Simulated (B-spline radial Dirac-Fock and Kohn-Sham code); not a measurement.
Dipole and non-dipole photoemission parameters of Db 4f7/2

System: neutral dubnium in the configuration [Rn] 5f14 6d3 7s2 (predicted ground configuration); threshold 735.3 eV (orbital energy of the model). The computed values come from a radial finite-basis atomic code: Dirac-Hartree-Slater photoionisation with a Latter tail; cross sections with all multipoles, angular parameters from the dipole term and its interference with E2.

The run's input, task.json:

```json
{"items": [{
  "Z": 105,
  "q": 0,
  "cfg": [[1, 0, 2], [2, 0, 2], [2, 1, 6], [3, 0, 2], [3, 1, 6], [3, 2, 10], [4, 0, 2], [4, 1, 6], [4, 2, 10], [4, 3, 14], [5, 0, 2], [5, 1, 6], [5, 2, 10], [5, 3, 14], [6, 0, 2], [6, 1, 6], [6, 2, 3], [7, 0, 2]],
  "A": 268,
  "rrms": 5.9599,
  "do": "xps",
  "hv": [62.0, 86.5, 100, 127.0, 162.0, 200, 218.0, 316.0, 352.0, 400, 419.0, 482.0, 527.0, 677.0, 717.0, 735.0, 740.0, 800, 1000, 1120.0, 1253.6, 1980.0, 2020.0, 2990.0, 3010.0, 5340.0, 6000, 6070.0, 8047.8]
}]}
```

Command: `python xray2_run.py task.json out`

For linearly polarised light dσ/dΩ = σ/(4π) [1 + β P₂(cos θ) + (δ + γ cos²θ) sin θ cos φ], with θ from the polarisation vector and φ the angle between the beam and the projection of the electron momentum on the plane normal to the polarisation.

```
hν (eV)  σ (kb)      β       γ       δ
    800     294  1.523   0.099  -0.003
   1000    1780  0.377  -0.035  -0.006
   1120    1420  0.424  -0.060  -0.007
 1253.6    1120  0.530  -0.081  -0.002
   1980     358  0.901  -0.033   0.045
   2020     339  0.911  -0.025   0.047
   2990     107  1.047   0.211   0.093
   3010       ?      ?       ?       ?
   5340    15.7  1.044   0.783   0.178
   6000    10.4  1.025   0.917   0.200
   6070    9.95  1.023   0.931   0.202
 8047.8    3.54  0.959   1.266   0.267
```

Task: Give the values at 3010 eV.

Result: σ = 105 kb, β = 1.048, γ = 0.217, δ = 0.094.
